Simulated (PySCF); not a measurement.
Compound: AuCl3(PMe2H), C₂H₇AuCl₃P (singlet state).
Bonds: Au1–Cl2, Au1–Cl3, Au1–Cl4, Au1–P5, P5–C6, P5–C7. Hydrogens: H8 on P5; H9, H10, H11 on C6; H12, H13, H14 on C7.

Method: PySCF, PBE0-D3(BJ)/def2-SVP geometry optimisation, gas phase, def2 core potentials past Kr; density fitting, grid level 1; the optimiser is geomeTRIC in internal coordinates, started from a GFN2-xTB structure with every atom displaced at random (about 0.03 Å).

Step 0: E = -52706.2683 eV
```
atom  x, y, z in Å  |  force x, y, z in eV/Å
Au1     0.6978    1.9152    0.0552   -1.058   1.061  -0.239
Cl2     2.8643    1.6548    0.1277    2.350  -0.076   0.127
Cl3     0.7034    4.2496    0.0102    0.214  -0.074   0.070
Cl4    -1.5394    1.8043   -0.0715   -1.861   0.314  -0.083
P5      0.3617   -0.3025    0.0015    0.992  -0.846   1.163
C6     -0.5618   -0.9615    1.4191    0.572  -0.252   1.341
C7     -0.3269   -0.9560   -1.4807   -1.925   0.098   0.110
H8      1.6294   -0.9288    0.0939   -0.050  -0.028   0.071
H9     -0.0612   -0.6816    2.4157   -0.512  -0.227  -1.413
H10    -0.5848   -2.0706    1.3596    0.028   0.320  -0.029
H11    -1.5880   -0.5755    1.4364    0.003   0.129  -0.134
H12    -1.3384   -0.5265   -1.5783    0.022   0.010   0.119
H13     0.1809   -0.6346   -2.3606    0.950   0.074  -0.904
H14    -0.4564   -2.0303   -1.3849    0.276  -0.503  -0.198
```

Step 1: E = -52706.6997 eV
```
atom  x, y, z in Å  |  force x, y, z in eV/Å
Au1     0.6597    1.9604    0.0526   -0.446   0.187  -0.155
Cl2     2.9504    1.7301    0.1579   -0.077  -0.061   0.030
Cl3     0.7888    4.2858    0.0312    0.031  -0.229   0.033
Cl4    -1.6915    1.9533   -0.0907    0.241  -0.027   0.032
P5      0.3624   -0.3340    0.0209    0.528  -0.020   0.217
C6     -0.5486   -0.9952    1.4341   -0.108  -0.107   0.055
C7     -0.3656   -0.9897   -1.4883   -0.536   0.150  -0.167
H8      1.6305   -0.9556    0.1202   -0.019   0.029  -0.044
H9     -0.0468   -0.6937    2.3607    0.065   0.089   0.069
H10    -0.5667   -2.0948    1.3856   -0.030   0.027  -0.041
H11    -1.5698   -0.5925    1.4356   -0.012   0.062  -0.056
H12    -1.3791   -0.5660   -1.5819    0.078   0.043   0.062
H13     0.2053   -0.6680   -2.3703    0.126  -0.121   0.056
H14    -0.4484   -2.0840   -1.4243    0.161  -0.020  -0.089
```

Step 2: E = -52706.7308 eV
```
atom  x, y, z in Å  |  force x, y, z in eV/Å
Au1     0.6364    1.9474    0.0458   -0.266  -0.055  -0.081
Cl2     2.9249    1.6790    0.1639   -0.035   0.028   0.024
Cl3     0.7612    4.2555    0.0371    0.041   0.015   0.017
Cl4    -1.7058    1.9320   -0.0941    0.154   0.005   0.019
P5      0.3871   -0.3464    0.0244    0.178  -0.062   0.053
C6     -0.5393   -0.9847    1.4395   -0.031  -0.024   0.021
C7     -0.3712   -0.9783   -1.4892   -0.151   0.049  -0.063
H8      1.6554   -0.9657    0.1106   -0.017   0.016  -0.034
H9     -0.0354   -0.6713    2.3627    0.018   0.026   0.055
H10    -0.5795   -2.0828    1.3998   -0.026  -0.008  -0.005
H11    -1.5507   -0.5557    1.4193    0.012   0.030  -0.028
H12    -1.3771   -0.5383   -1.5666    0.048   0.028   0.023
H13     0.2181   -0.6594   -2.3615    0.020  -0.058   0.045
H14    -0.4434   -2.0752   -1.4485    0.055   0.010  -0.044
```

Step 3: E = -52706.7342 eV
```
atom  x, y, z in Å  |  force x, y, z in eV/Å
Au1     0.6188    1.9288    0.0382    0.120  -0.048   0.004
Cl2     2.9133    1.7220    0.1789   -0.055  -0.064   0.009
Cl3     0.7718    4.2328    0.0448   -0.091   0.076  -0.004
Cl4    -1.7091    1.8696   -0.1036   -0.032   0.102   0.000
P5      0.4060   -0.3671    0.0251   -0.074  -0.031  -0.032
C6     -0.5344   -0.9784    1.4458    0.067   0.008   0.019
C7     -0.3807   -0.9722   -1.4907    0.113  -0.054   0.022
H8      1.6707   -0.9908    0.0938    0.020  -0.001  -0.008
H9     -0.0280   -0.6612    2.3691   -0.020  -0.022  -0.007
H10    -0.6080   -2.0749    1.4165   -0.013  -0.005   0.010
H11    -1.5306   -0.5157    1.4057    0.008   0.005  -0.003
H12    -1.3742   -0.5073   -1.5518    0.002   0.011  -0.013
H13     0.2219   -0.6600   -2.3555   -0.020   0.015  -0.001
H14    -0.4570   -2.0693   -1.4731   -0.026   0.008   0.004
```

Problem. Estimate the geometry and energy of step 4. (The exact step hangs on the optimiser's Hessian estimate; all steps are aligned on step 3, rigid shifts and turns removed.)

Solution. E = -52706.7376 eV, largest force 0.158 eV/Å
```
atom  x, y, z in Å  |  force x, y, z in eV/Å
Au1     0.6079    1.9278    0.0348    0.010  -0.047   0.021
Cl2     2.8928    1.6522    0.1899    0.035   0.065   0.012
Cl3     0.7266    4.2383    0.0456    0.028  -0.003  -0.001
Cl4    -1.7154    1.9227   -0.1113   -0.030  -0.008  -0.004
P5      0.4139   -0.3721    0.0239   -0.104  -0.024  -0.043
C6     -0.5232   -0.9775    1.4507    0.065   0.030  -0.013
C7     -0.3758   -0.9733   -1.4926    0.132  -0.050   0.071
H8      1.6805   -0.9921    0.0837    0.016   0.013   0.007
H9     -0.0154   -0.6592    2.3737   -0.021  -0.027  -0.038
H10    -0.6082   -2.0735    1.4266   -0.009   0.005   0.003
H11    -1.5140   -0.5041    1.4059   -0.020  -0.002   0.016
H12    -1.3654   -0.5012   -1.5501   -0.036   0.006  -0.035
H13     0.2297   -0.6616   -2.3547   -0.013   0.042  -0.020
H14    -0.4533   -2.0701   -1.4830   -0.052   0.000   0.025
```

The energy changes by -0.0035 eV. The first-order estimate −F·Δx gives -0.0155 eV and the mean of the old and new forces, exact on a quadratic surface, -0.0039 eV. The step makes an angle of 60° with the force vector and moves no atom by more than 0.074 Å.

The cost below is that of the whole optimisation. Time: 3.4 min wall; peak memory 0.71 GiB. Hardware: an Arm Neoverse N1 with one thread, no GPU, shared host with 64 logical CPUs at a one-minute load of 34.
